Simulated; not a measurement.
`OC1([SiH3])CC1`: the same geometry under several functionals.

```yaml
crystal:
  periodic: [false, false, false]
  atoms:
    - {symbol: O, position_ang: [-1.631120, 0.652027, -0.342873]}
    - {symbol: C, position_ang: [-0.341713, 0.130821, -0.116424]}
    - {symbol: Si, position_ang: [-0.138740, -0.794372, 1.495799]}
    - {symbol: C, position_ang: [0.323156, -0.372806, -1.359326]}
    - {symbol: C, position_ang: [0.810887, 0.889743, -0.724484]}
    - {symbol: H, position_ang: [-1.757724, 1.399471, 0.248808]}
    - {symbol: H, position_ang: [1.275784, -1.236235, 1.635519]}
    - {symbol: H, position_ang: [-1.034758, -1.978648, 1.546070]}
    - {symbol: H, position_ang: [-0.479735, 0.107561, 2.631908]}
    - {symbol: H, position_ang: [-0.265202, -0.277677, -2.263455]}
    - {symbol: H, position_ang: [0.938332, -1.262823, -1.303389]}
    - {symbol: H, position_ang: [0.553007, 1.820089, -1.216091]}
    - {symbol: H, position_ang: [1.768324, 0.888148, -0.216961]}
basis:
  gaussian: {orbitals: def2-TZVPP}
hamiltonian: {xc: {name: B3LYP}, dispersion: d4}
output: {forces: true, orbitals: {seedname: orbitals}}
```

```sh
$ dft run in.yaml --threads 4 --pin off --events-out ev --progress --plain --max-ram 10444MiB
```

Shortened log:

```
Functional definition: B3LYP
1454 factors; their error is unknown
mean field evaluation 1: about -13157.7596 eV, gradient 6.9e1 eV
mean field evaluation 2: about -13144.4624 eV, gradient 1.0e2 eV
mean field evaluation 4: about -13167.9164 eV, gradient 6.5e0 eV
mean field evaluation 8: about -13167.9991 eV, gradient 1.4e-1 eV
mean field evaluation 16: about -13167.9931 eV, gradient 7.2e-4 eV
mean field -13167.99314041 eV, -483.9148223238 hartree, gradient 5.5e-5 eV, S^2 0.000000; 0 other end points of the search recorded, 0 dependent functions left out
reference -13167.99343187 eV, -483.9148330347 hartree; 24, 24 occupied and 254, 254 virtual orbitals, 1454 factors
Total energy: -13168.42649874 eV, -483.9307479488 hartree
Atom 0 at    -1.631120     0.652027    -0.342873 Å, force    -0.305856     0.145911    -0.012648 eV/Å
Atom 1 at    -0.341713     0.130821    -0.116424 Å, force     0.187920    -0.190287     0.181898 eV/Å
Atom 2 at    -0.138740    -0.794372     1.495799 Å, force     0.001095    -0.079510     0.151581 eV/Å
Atom 3 at     0.323156    -0.372806    -1.359326 Å, force     0.002058    -0.224836    -0.245385 eV/Å
Atom 4 at     0.810887     0.889743    -0.724484 Å, force     0.201057     0.275704    -0.003308 eV/Å
Atom 5 at    -1.757724     1.399471     0.248808 Å, force    -0.068416     0.035975    -0.007621 eV/Å
Atom 6 at     1.275784    -1.236235     1.635519 Å, force    -0.092491     0.025503    -0.007587 eV/Å
Atom 7 at    -1.034758    -1.978648     1.546070 Å, force     0.057211     0.073236    -0.002155 eV/Å
Atom 8 at    -0.479735     0.107561     2.631908 Å, force     0.021409    -0.056028    -0.069112 eV/Å
Atom 9 at    -0.265202    -0.277677    -2.263455 Å, force     0.055094    -0.029634     0.044344 eV/Å
Atom 10 at     0.938332    -1.262823    -1.303389 Å, force    -0.043202     0.054101    -0.024771 eV/Å
Atom 11 at     0.553007     1.820089    -1.216091 Å, force     0.041942    -0.049084     0.036601 eV/Å
Atom 12 at     1.768324     0.888148    -0.216961 Å, force    -0.057822     0.018949    -0.041837 eV/Å
Dipole moment:     0.174943     0.188234     0.052129 e Å
```

Run time 3.7 s (4 threads of an Intel Xeon Platinum 8488C on a shared host); peak host memory 0.87 GiB.

The same input with `hamiltonian: {xc: pbe0, dispersion: d4}` and no forces (abridged; 2.2 s):

```
Functional definition: PBE0
mean field evaluation 16: about -13157.8027 eV, gradient 6.4e-5 eV
mean field -13157.80267889 eV, -483.5403297702 hartree, gradient 6.4e-5 eV, S^2 0.000000
Total energy: -13158.02962575 eV, -483.5486699137 hartree
```

The same input with `hamiltonian: {xc: r2scan, dispersion: d4}` (abridged; 3.1 s):

```
Functional definition: r2SCAN
mean field evaluation 16: about -13163.5033 eV, gradient 8.2e-4 eV
mean field -13163.50333243 eV, -483.7498249236 hartree, gradient 6.9e-5 eV, S^2 0.000000
Total energy: -13163.57063766 eV, -483.7522983452 hartree
Atom 0 force    -0.330777     0.084307    -0.122598 eV/Å
Atom 1 force     0.174062    -0.159368     0.245278 eV/Å
Atom 2 force     0.003917    -0.017526     0.038073 eV/Å
Atom 3 force     0.001377    -0.164625    -0.190444 eV/Å
Atom 4 force     0.177598     0.209436    -0.008679 eV/Å
Atom 5 force     0.000464     0.038808     0.042551 eV/Å
Atom 6 force    -0.027447     0.005032    -0.000659 eV/Å
Atom 7 force     0.014321     0.022217     0.001937 eV/Å
Atom 8 force     0.004345    -0.018006    -0.019774 eV/Å
Atom 9 force     0.006896     0.003126     0.012763 eV/Å
Atom 10 force    -0.009105     0.014191     0.004644 eV/Å
Atom 11 force    -0.005855    -0.014147     0.005656 eV/Å
Atom 12 force    -0.009796    -0.003447    -0.008747 eV/Å
Dipole moment:     0.164478     0.196902     0.037572 e Å
```

B3LYP takes the VWN-RPA correlation (the form of Gaussian; ORCA's B3LYP/G).
